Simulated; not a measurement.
Results of a calculation; reference values are marked as such.
The bohrium ion Bh3+, configuration [Rn] 5f14 6d4. Level of theory: Dirac Kohn-Sham, Slater X-alpha with alpha = 1.012, spin-unpolarised, spherical densities, point nucleus; open shells fill j = l - 1/2 first (a radial shooting solver on a logarithmic mesh with Libxc functionals).

Unscreened Slater integrals over Kohn-Sham orbitals (eV). Large and small components are both included. Empty in this configuration: 6d5/2.

integral,value
"F0(6d3/2,6d3/2)",13.996
"F2(6d3/2,6d3/2)",7.5571
"F0(6d3/2,6p3/2)",15.581
"F2(6d3/2,6p3/2)",8.0395
"G1(6d3/2,6p3/2)",9.6558
"G3(6d3/2,6p3/2)",6.0710
"F0(6d3/2,5f7/2)",17.249
"F2(6d3/2,5f7/2)",5.4971
"G3(6d3/2,5f7/2)",1.9172
"G5(6d3/2,5f7/2)",1.5137
"F0(6d3/2,5f5/2)",17.305
"F2(6d3/2,5f5/2)",5.3720
"G1(6d3/2,5f5/2)",2.0809
"G3(6d3/2,5f5/2)",1.7953
"F0(6d3/2,6d5/2)",13.632
"F2(6d3/2,6d5/2)",7.3477
"G2(6d3/2,6d5/2)",7.3179
"G4(6d3/2,6d5/2)",4.9342
"F0(6p3/2,6p3/2)",18.074
"F2(6p3/2,6p3/2)",9.9302
"F0(6p3/2,5f7/2)",21.240
"F2(6p3/2,5f7/2)",8.4641
"G2(6p3/2,5f7/2)",4.1583
"G4(6p3/2,5f7/2)",3.2858
"F0(6p3/2,5f5/2)",21.346
"F2(6p3/2,5f5/2)",8.3310
"G2(6p3/2,5f5/2)",3.9061
"G4(6p3/2,5f5/2)",3.1181
"F0(6p3/2,6d5/2)",15.046
"F2(6p3/2,6d5/2)",7.5651
"G1(6p3/2,6d5/2)",8.7111
"G3(6p3/2,6d5/2)",5.4908
"F0(5f7/2,5f7/2)",30.125
"F2(5f7/2,5f7/2)",15.260
"F4(5f7/2,5f7/2)",10.119
"F6(5f7/2,5f7/2)",7.4962
"F0(5f7/2,5f5/2)",30.491
"F2(5f7/2,5f5/2)",15.440
"F4(5f7/2,5f5/2)",10.241
"G2(5f7/2,5f5/2)",15.400
"G4(5f7/2,5f5/2)",10.219
"G6(5f7/2,5f5/2)",7.5725
"F0(5f7/2,6d5/2)",16.490
"F2(5f7/2,6d5/2)",4.9738
"F4(5f7/2,6d5/2)",2.4938
"G1(5f7/2,6d5/2)",1.8469
"G3(5f7/2,6d5/2)",1.6134
"G5(5f7/2,6d5/2)",1.2865
"F0(5f5/2,5f5/2)",30.872
"F2(5f5/2,5f5/2)",15.641
"F4(5f5/2,5f5/2)",10.381
"F0(5f5/2,6d5/2)",16.539
"F2(5f5/2,6d5/2)",4.8554
"F4(5f5/2,6d5/2)",2.4015
"G1(5f5/2,6d5/2)",1.6918
"G3(5f5/2,6d5/2)",1.5090
"G5(5f5/2,6d5/2)",1.2115
"F0(6d5/2,6d5/2)",13.303
"F2(6d5/2,6d5/2)",7.1938
"F4(6d5/2,6d5/2)",4.8484

Run time: the calculation behind this took 0.24 s of wall time on one thread (processor not recorded).
